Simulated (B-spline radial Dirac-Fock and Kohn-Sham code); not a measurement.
# Binding energies of Md⁴⁸⁺

System: the Md⁴⁸⁺ ion in the configuration [Kr] 4d10 4f7; nuclear rms radius 5.8921 fm (A = 258).

Model: multi-electron Dirac-Fock with separately optimised hole states, Breit and Lamb-shift corrections added in first order. Program: a B-spline atomic structure program. The model has no electron correlation. Energies are counted from the vacuum level.

All terms are in eV, carry their sign (relaxation lowers the binding energy) and add up to the binding energy; ⟨r⟩ is the mean radius of the orbital in the initial state.

```csv
subshell,−ε (Koopmans),relaxation,Breit,QED,binding energy,⟨r⟩ (bohr)
K,148822.9,-86.28,-668.88,-359.09,147708.7,0.012
L1,30759.0,-41.21,-88.67,-63.44,30565.7,0.049
L2,29812.3,-47.65,-146.50,-8.30,29609.8,0.039
L3,23644.5,-39.62,-72.39,-9.06,23523.5,0.050
M1,9618.8,-15.52,-19.33,-15.02,9568.9,0.127
M2,9187.6,-17.09,-31.62,-2.48,9136.4,0.118
M3,7704.2,-13.69,-15.07,-2.64,7672.8,0.138
M4,7046.4,-16.88,-13.91,0.86,7016.4,0.119
M5,6764.9,-15.76,-9.56,0.20,6739.8,0.124
N1,3997.9,-3.08,-5.78,-4.50,3984.5,0.266
N2,3796.7,-3.32,-9.18,-0.71,3783.5,0.262
N3,3350.1,-2.42,-4.18,-0.80,3342.7,0.294
N4,3036.8,-2.79,-3.63,0.23,3030.6,0.284
N5,2954.0,-2.49,-2.40,0.04,2949.1,0.293
"N6,7",2563.8,-3.15,-0.86,0.20,2560.0,0.271
```

For the deepest level, K (1s), the Breit terms make up -0.453 % of the binding energy, QED -0.243 % and orbital relaxation -0.058 %.

Going to the tabulated ground configuration of the next ion removes an electron from N6,7 (4f), computed at 2560.0 eV. NIST lists 2480 ± 120 eV as the ionisation energy of this species (theoretical), -79.99 eV from the computed value, within the stated uncertainty.
